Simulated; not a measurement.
Results at the PBE0-D4/def2-TZVP geometry: HOMO–LUMO gap (B3LYP/def2-TZVPP) 5.17 eV; HOMO energy (B3LYP/def2-TZVPP) -8.80 eV; LUMO energy (ωB97M-V/def2-TZVPP) -1.24 eV.

Each molecule was computed in one conformer, which needn't be the lowest.

(1) Which molecule gave them?
A. `C[O][Mo]([F])([F])([F])([F])[O]C`
B. `C[O][Mo](=[O])([Cl])([Cl])[Cl]`
C. `C[N]=[Mo](=[O])([OH])[N](C)C`
D. `[O]=[Mo]([OH])([OH])([OH])[OH]`

Answers

(1) D. The others give `C[N]=[Mo](=[O])([OH])[N](C)C`: 5.23, -6.56, 0.89; `C[O][Mo]([F])([F])([F])([F])[O]C`: 5.49, -9.41, -1.65; `C[O][Mo](=[O])([Cl])([Cl])[Cl]`: 3.60, -8.34, -2.59.

B3LYP here is the variant with VWN-RPA as its local correlation; programs differ in this.

Wall-clock times of runs on species here: PBE0-D4/def2-TZVP vibrational analysis (3 runs), 67 s to 3.4 min each. They ran on 2 to 4 threads of AMD EPYC 7R13 or AMD EPYC 9R45, plus one NVIDIA H100 GPU for 2 of the runs. Shared hosts and GPUs; development build.
